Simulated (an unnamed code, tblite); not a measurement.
Cost and result up the ladder for W(NH)2(OSiMe3)2 (C6H20N2O2Si2W) (33 atoms). Total charge 0; singlet. Geometry: PBE-D4/def2-SVP.

```xyz
33

W    -0.945   -1.033    0.467
N     0.619   -1.880    0.496
H     1.177   -2.723    0.657
N    -2.255   -2.125    0.930
H    -2.775   -2.955    1.219
O    -1.236   -0.427   -1.314
Si   -0.491   -0.545   -2.847
C     1.293    0.036   -2.669
C    -1.479    0.565   -4.002
C    -0.568   -2.351   -3.375
H     1.849   -0.051   -3.625
H     1.814   -0.578   -1.905
H     1.336    1.096   -2.342
H    -1.462    1.617   -3.648
H    -1.063    0.543   -5.030
H    -2.537    0.239   -4.051
H    -0.020   -2.986   -2.648
H    -1.618   -2.706   -3.416
H    -0.113   -2.504   -4.376
O    -0.858    0.396    1.724
Si    0.312    1.151    2.715
C     1.728    1.710    1.604
C     0.900   -0.122    3.972
C    -0.550    2.606    3.538
H     1.370    2.430    0.838
H     2.166    0.837    1.077
H     2.534    2.203    2.186
H     1.336   -0.998    3.449
H     1.675    0.299    4.646
H     0.056   -0.479    4.596
H    -0.932    3.320    2.779
H    -1.411    2.261    4.145
H     0.145    3.155    4.207
```

The unnamed code on 2 threads of AMD EPYC 7R13 on a shared host and a share (18 GiB) of an NVIDIA H100 80GB HBM3; xTB runs through tblite. Times are rough, summed over both states, and most runs start from the orbitals of an earlier one. PBE0-D4/def2-TZVP serves as the yardstick here, not as an exact answer. The other state is a doublet.

In the def2 sets W takes a core potential; there is no spin–orbit coupling. The xTB rows come from tblite. Single mean-field runs in def2-TZVP are fitted with def2-universal-jkfit. HOMO above LUMO, or a gap near zero within one spin, warns that the state may not be the lowest or that an electron is smeared out.

Raw xTB energies of ions are shifted by several eV.

| level | functions | wall time | vertical IE (eV) | difference from PBE0-D4/def2-TZVP (eV) | remarks |
| --- | --- | --- | --- | --- | --- |
| GFN2-xTB | 87 | – | 11.53 | 2.77 | – |
| GFN1-xTB | 107 | – | 12.54 | 3.79 | – |
| BHLYP-D4/def2-TZVP | 544 | 13 s | 8.84 | 0.08 | spin-contaminated (⟨S²⟩ 0.87) (+1 doublet) |
| PBE-D4/def2-TZVP (with forces) | 544 | 16 s | 8.26 | -0.50 | gap within one spin near zero (+1 doublet) |
| PBE0-D4/def2-TZVP (with forces) | 544 | 20 s | 8.76 | 0.00 | – |
